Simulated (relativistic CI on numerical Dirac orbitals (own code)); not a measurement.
## Line list: Electric-dipole lines, Cm⁵⁹⁺

Method of calculation: Dirac-Coulomb-Breit CI, separate exchange-only KLI orbitals for each configuration, QED by a radiative potential, unscaled Slater integrals (own radial code, finite nucleus).

Configurations in the expansion (outside the closed core [Ar] 3d10): 4s2 4p6 4d, 4s2 4p6 4f, 4s2 4p5 4d2, 4s2 4p5 4d 4f, 4s 4p6 4d2, 4s 4p6 4d 4f, 4s2 4p6 5s, 4s2 4p6 5p, 4p6 4d3, 4p5 4d4, 4p5 4d3 4f, 4s 4p6 4f2, 4s 4p5 4f3, 4p6 4f3. Double excitations out of closed p, d and f shells are left out; levels of such configurations are missing from the list, as are those of other unlisted configurations, and high levels can miss mixing partners.

| λ vac (nm) | Lower | Upper | A (s⁻¹) | E lower (eV) | E upper (eV) |
| --- | --- | --- | --- | --- | --- |
| 1.8931 | 4s2 4p6 4d 2D_3/2 [1] | 4s2 4p5 4d2 2D°_3/2 [67] | 1.82e+13 | 0.00 | 654.94 |
| 1.9023 | 4s2 4p6 4f 2F°_7/2 [23] | 4s2 4p5 4d 4f 2G_9/2 [154] | 6.66e+12 | 378.07 | 1029.83 |
| 1.9065 | 4s2 4p6 4d 2D_5/2 [2] | 4s2 4p5 4d2 2P°_3/2 [113] | 1.16e+13 | 75.54 | 725.86 |
| 1.9138 | 4s2 4p6 4d 2D_5/2 [2] | 4s2 4p5 4d2 2F°_7/2 [112] | 1.16e+13 | 75.54 | 723.39 |
| 1.9146 | 4s2 4p6 4d 2D_3/2 [1] | 4s2 4p5 4d2 2P°_1/2 [66] | 8.66e+12 | 0.00 | 647.57 |
| 1.9211 | 4s2 4p6 4d 2D_5/2 [2] | 4s2 4p5 4d2 2D°_5/2 [110] | 1.23e+13 | 75.54 | 720.92 |
| 1.9985 | 4s2 4p6 4d 2D_3/2 [1] | 4s2 4p5 4d2 4G°_5/2 [48] | 3.20e+12 | 0.00 | 620.38 |
| 2.1740 | 4s2 4p5 4d2 4F°_5/2 [5] | 4s 4p6 4d2 4F_5/2 [125] | 3.16e+12 | 241.03 | 811.33 |
| 2.1762 | 4s2 4p5 4d2 4D°_3/2 [3] | 4s 4p6 4d2 4F_3/2 [124] | 4.52e+12 | 235.50 | 805.23 |
| 2.1787 | 4s2 4p5 4d2 2H°_11/2 [13] | 4s 4p6 4d2 2G_9/2 [130] | 5.73e+12 | 317.53 | 886.61 |
| 2.1800 | 4s2 4p5 4d2 2G°_7/2 [6] | 4s 4p6 4d2 4F_5/2 [125] | 6.63e+12 | 242.60 | 811.33 |
| 2.1871 | 4s2 4p5 4d2 4F°_7/2 [10] | 4s 4p6 4d2 4F_5/2 [128] | 4.56e+12 | 312.28 | 879.18 |
| 2.1914 | 4s2 4p5 4d2 4G°_9/2 [9] | 4s 4p6 4d2 4F_7/2 [127] | 5.79e+12 | 310.84 | 876.61 |
| 2.1940 | 4s2 4p5 4d2 4G°_11/2 [25] | 4s 4p6 4d2 4F_9/2 [135] | 5.62e+12 | 385.93 | 951.03 |
| 3.2376 | 4s2 4p6 4d 2D_3/2 [1] | 4s2 4p6 4f 2F°_5/2 [24] | 4.16e+12 | 0.00 | 382.95 |
| 3.3252 | 4s2 4p5 4d2 4F°_5/2 [5] | 4s2 4p5 4d 4f 4G_7/2 [46] | 1.43e+12 | 241.03 | 613.89 |
| 3.3394 | 4s2 4p5 4d2 4D°_3/2 [3] | 4s2 4p5 4d 4f 4F_5/2 [43] | 1.28e+12 | 235.50 | 606.78 |
| 3.3527 | 4s2 4p5 4d2 2G°_7/2 [6] | 4s2 4p5 4d 4f 2H_9/2 [44] | 1.90e+12 | 242.60 | 612.40 |
| 3.3823 | 4s2 4p5 4d2 2G°_9/2 [19] | 4s2 4p5 4d 4f 2H_11/2 [91] | 1.55e+12 | 329.38 | 695.94 |
| 3.3931 | 4s2 4p5 4d2 2H°_11/2 [13] | 4s2 4p5 4d 4f 2I_13/2 [77] | 1.69e+12 | 317.53 | 682.93 |
| 3.3989 | 4s2 4p5 4d2 4G°_9/2 [9] | 4s2 4p5 4d 4f 4H_11/2 [71] | 1.10e+12 | 310.84 | 675.62 |
| 3.4792 | 4s2 4p6 4d 2D_3/2 [1] | 4s2 4p5 4d2 2P°_1/2 [22] | 2.99e+12 | 0.00 | 356.35 |
| 3.4871 | 4s2 4p6 4d 2D_5/2 [2] | 4s2 4p5 4d2 2D°_5/2 [33] | 3.44e+12 | 75.54 | 431.09 |
| 3.5155 | 4s2 4p6 4d 2D_5/2 [2] | 4s2 4p5 4d2 2P°_3/2 [32] | 2.55e+12 | 75.54 | 428.21 |
| 3.5660 | 4s2 4p6 4d 2D_3/2 [1] | 4s2 4p5 4d2 2D°_3/2 [21] | 2.38e+12 | 0.00 | 347.69 |
| 3.6054 | 4s2 4p6 4d 2D_5/2 [2] | 4s2 4p5 4d2 2F°_7/2 [31] | 2.03e+12 | 75.54 | 419.42 |
| 3.7047 | 4s2 4p6 4f 2F°_5/2 [24] | 4s2 4p5 4d 4f 2G_7/2 [106] | 3.10e+12 | 382.95 | 717.62 |
| 3.8167 | 4s2 4p5 4d2 4F°_9/2 [27] | 4s2 4p5 4d 4f 2H_11/2 [107] | 1.45e+12 | 393.16 | 718.01 |
| 3.8347 | 4s2 4p5 4d2 4G°_11/2 [25] | 4s2 4p5 4d 4f 4H_13/2 [101] | 1.46e+12 | 385.93 | 709.25 |
| 3.9083 | 4s2 4p5 4d2 2F°_7/2 [31] | 4s2 4p5 4d 4f 2G_9/2 [116] | 2.09e+12 | 419.42 | 736.65 |

Terms are leading LS components. Brackets give the number of a level in order of energy, since labels repeat. The list gives strong lines, with weight on those to low levels, without lines whose two gauges differ by over a factor of 2.5, among the lowest 200 of 2140 levels, so that lines to higher ones, which can be the strongest, are missing. Levels whose partners in the same complex of configurations lie outside the list can be far off, and so can their lines. Rates are taken at the computed energies, electric ones in the length gauge.

At this charge energies of transitions that change n are usually good to better than 1 %, and those within a shell (Δn = 0) to a few per cent.

LS names give the leading component of a level, which can be under half, so a name can repeat, a term be missing and a line seem to break the LS rules.

Run time: the run behind this took 1.2 s on one thread of Intel Xeon 6975P-C (Granite Rapids). The host was shared with other jobs, which can slow a run.
